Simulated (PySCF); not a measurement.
# Nuclear quadrupole coupling in `C[O+]([AlH3-])CB(Cl)Cl`

Compound: C2H8AlBCl2O.
Structure used (PBE0-D3(BJ)/def2-SVP), in Å, numbered top down from 1:
```
atom  x, y, z in Å
C1    -0.328    1.492   -0.584
O2    -0.369    0.264    0.124
Al3   -1.869   -1.031   -0.179
C4     0.782   -0.036    0.905
B5     2.008   -0.636    0.115
Cl6    3.481   -0.929    1.002
Cl7    1.897   -1.037   -1.572
H8    -0.250    2.331    0.125
H9     0.520    1.505   -1.286
H10   -1.265    1.575   -1.148
H11   -1.286   -2.195    0.763
H12   -1.782   -1.222   -1.768
H13   -3.097   -0.154    0.366
H14    0.470   -0.799    1.639
H15    1.074    0.854    1.491
```

Field gradients from the PBE0/pcSseg-1 density (PySCF, non-relativistic), principal values in atomic units, ordered |Vxx| ≤ |Vyy| ≤ |Vzz|:

| atom | Vxx | Vyy | Vzz |
| --- | --- | --- | --- |
| O2 | 0.3225 | 1.8217 | -2.1442 |
| Al3 | -0.5199 | -0.5246 | 1.0445 |
| B5 | -0.0668 | -0.3068 | 0.3736 |
| Cl6 | -0.4470 | -1.7376 | 2.1847 |
| Cl7 | -0.3286 | -1.8477 | 2.1763 |

**Question.** Find the asymmetry η = (Vxx − Vyy)/Vzz and the couplings χ = eQV/h (234.96 MHz × Q in barn × V in au), with Q(17O) = −0.0256 b, Q(27Al) = 0.1466 b, Q(11B) = 0.04059 b, Q(35Cl) = −0.0817 b.

**Answer.** 
| atom | environment | nucleus | η | χzz (MHz) | χxx (MHz) | χyy (MHz) |
| --- | --- | --- | --- | --- | --- | --- |
| O2 | oxygen bonded to Al and 2 C | 17O | 0.70 | 12.90 | -1.94 | -10.96 |
| Al3 | aluminium bonded to O and 3 H | 27Al | 0.00 | 35.98 | -17.91 | -18.07 |
| B5 | three-coordinate boron | 11B | 0.64 | 3.563 | -0.637 | -2.926 |
| Cl6 | chlorine bonded to B | 35Cl | 0.59 | -41.94 | 8.58 | 33.36 |
| Cl7 | chlorine bonded to B | 35Cl | 0.70 | -41.78 | 6.31 | 35.47 |

The gradient is axial or nearly so (η below 0.05) at Al3. The tensor is traceless: Vxx + Vyy + Vzz = 0.

**Question.** What is Vzz at Al3 in SI units (1 au = 9.71736 × 10²¹ V/m²)?

**Answer.** 1.0445 au = 10.150 × 10²¹ V/m².

**Question.** And the gradient at the other heavy atoms, for which no coupling is worked out here?

**Answer.** 
```tsv
atom	environment	Vzz (au)	η
C1	O-methyl carbon	0.502	0.07
C4	sp3 carbon bound to oxygen	0.501	0.23
```

Were the hydrogens deuterons (Q(2H) = 0.00286 b), χzz would run from 69 kHz (H11) to 189 kHz (H10).

One conformer (not necessarily the lowest) at the PBE0-D3(BJ)/def2-SVP geometry, without solvent, vibrations or thermal averaging. The basis is small and wasn't made for field gradients, so the couplings can be 20 % off.

Run time: the PBE0/pcSseg-1 NMR shielding run behind this (15 atoms in its input) took 40 s on one thread of AMD EPYC 7R43, with a peak memory of 0.83 GiB. The host was shared with other jobs, which can slow a run.
